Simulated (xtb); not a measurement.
H4NSi (SMILES [NH][SiH3]), doublet, geometry from GFN2-xTB; GFN2-xTB in xtb 6.7.1.

Starting point, a job that works:

xtb was given this input:
```
$ xtb mol.xyz --gfn 2 --chrg 0 --uhf 1 --json

# file mol.xyz
6

N      1.07284404    -0.47233394    -0.03757332
Si    -0.46623376     0.17659403     0.02505938
H      1.90814349     0.00985181    -0.32564380
H     -0.91969709    -0.03779712     1.41254787
H     -1.29533293    -0.71428448    -0.80899513
H     -0.67574904     1.57625096    -0.36572701
```

It converges to -6.61279 Eh.

Edit:
```diff
-$ xtb mol.xyz --gfn 2 --chrg 0 --uhf 1 --json
+$ xtb mol.xyz --gfn 2 --uhf 1 --json
+# file .CHRG
+1
+
```

Q: Predict the outcome of the edited job.

A: A .CHRG file left from another job sets the charge, as no --chrg was typed. The run ends without an error, but with the wrong result: -6.09677 Eh against -6.61279 Eh for the correct input (323.8 kcal/mol). Signs: gap 0.06 eV in place of 6.25 eV; gradient norm 0.032 Eh/bohr in place of 0.000 Eh/bohr.

Edit:
```diff
-H     -1.29533293    -0.71428448    -0.80899513
+H    -0.59059864    0.04296225   -0.10004880
```

Q: Predict the outcome of the edited job.

A: Atom 5 was placed far too close to atom 2. The run ends without an error, but with the wrong result: 61.64475 Eh against -6.61279 Eh for the correct input (68.26 Eh). Signs: gap 4.48 eV in place of 6.25 eV; gradient norm 382.443 Eh/bohr in place of 0.000 Eh/bohr.

Edit:
```diff
-Si    -0.46623376     0.17659403     0.02505938
+Sl   -0.46623376    0.17659403    0.02505938
```

Q: What happens when this is run?

A: The element symbol of atom 2 was typed as Sl. The program stops before any SCF cycle: `-1- Error: Cannot map symbol to atomic number`.

Edit:
```diff
 # file mol.xyz
-6
+5
```

Q: What does the program do after this edit?

A: The first line of the XYZ file counts one atom too few. The run ends without an error, but with the wrong result: -6.12305 Eh against -6.61279 Eh for the correct input (307.3 kcal/mol). Signs: gap 1.67 eV in place of 6.25 eV; gradient norm 0.117 Eh/bohr in place of 0.000 Eh/bohr.
